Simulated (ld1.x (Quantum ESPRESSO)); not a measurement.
## Plane-wave convergence, TM potential for Rn

```json
{
 "Element": "Rn",
 "Generator": "ld1.x (Quantum ESPRESSO) 7.5",
 "Type": "norm-conserving Troullier–Martins (Kleinman–Bylander form)",
 "Functional": "PBE",
 "Relativity": "fully relativistic",
 "Frozen core": "[Kr] 4d10 4f14 5s2",
 "Valence charge": "24",
 "Reference configuration": "5p6 5d10 6s2 6p6",
 "Partial waves": "6s (bound): rc 1.30 bohr; 5p (bound): rc 1.05 bohr; 5d (bound): rc 1.00 bohr",
 "Local potential": "the d channel",
 "Core correction": "none"
}
```

Open shells are filled in proportion to 2j + 1 (rel_dist='average').

Occupied shells without a wave of their own: 6p. They enter only through the test configuration that unscreens the potential.

The pseudo-atom Hamiltonian at the reference potential is diagonalised in spherical Bessel functions j_l(qr) that vanish at 20 bohr, with q² up to the cutoff. All-electron valence levels (Ry): 6s -1.5957, 5p1/2 -11.1378, 6p1/2 -0.7600, 5p3/2 -8.7357, 6p3/2 -0.4989, 5d3/2 -3.5699, 5d5/2 -3.2454.

Task: How do the lowest levels (Ry) of each channel move with the cutoff, and are there ghosts?

Result:

| cutoff (Ry) | s #1 | s #2 | p1/2 #1 | p1/2 #2 | p1/2 #3 | p3/2 #1 | p3/2 #2 | p3/2 #3 | d3/2 #1 | d5/2 #1 | f #1 | f #2 | Σ f·Δε (mRy) |
| --- | --- | --- | --- | --- | --- | --- | --- | --- | --- | --- | --- | --- | --- |
| 8 | -1.4696 | -0.0413 | -5.2085 | -0.1153 | 0.0513 | -4.7742 | -0.1032 | 0.0530 | -0.4871 | -0.4871 | 0.1148 | 0.2394 | 59797.8 |
| 25 | -4.4301 | -1.1703 | -10.5946 | -0.6558 | 0.0223 | -8.3424 | -0.4326 | 0.0303 | -2.6270 | -2.6270 | 0.1148 | 0.2392 | 11553.6 |
| 50 | -6.5259 | -1.5862 | -10.9575 | -0.8277 | 0.0163 | -8.4953 | -0.4552 | 0.0294 | -3.3580 | -3.3580 | 0.1148 | 0.2391 | 1639.8 |
| 100 | -6.5397 | -1.5887 | -11.1266 | -0.8322 | 0.0162 | -8.7247 | -0.4925 | 0.0279 | -3.3700 | -3.3700 | 0.1148 | 0.2391 | 100.8 |
| 180 | -6.5481 | -1.5943 | -11.1359 | -0.8328 | 0.0162 | -8.7348 | -0.4943 | 0.0279 | -3.3709 | -3.3709 | 0.1148 | 0.2391 | 13.3 |
| 400 | -6.5501 | -1.5957 | -11.1379 | -0.8329 | 0.0162 | -8.7359 | -0.4945 | 0.0278 | -3.3710 | -3.3710 | 0.1148 | 0.2391 | 0.0 |

Result: ghost state, extra bound levels that the all-electron valence spectrum of the same l lacks: s at -89.1 eV (a true bound ghost makes a file unfit for plane-wave use); 10 mRy is reached at 200 Ry and 1 mRy at 300 Ry.

Note: ghost state, extra bound levels that the all-electron valence spectrum of the same l lacks: s at -89.1 eV. A true bound ghost makes a file unfit for plane-wave use. The potential misses its own reference levels by up to 2.7 eV, so it is not fit for use. Its largest configuration-test error is -1838 meV.

The calculation behind this took 2.4 s of wall time on one thread (processor not recorded).
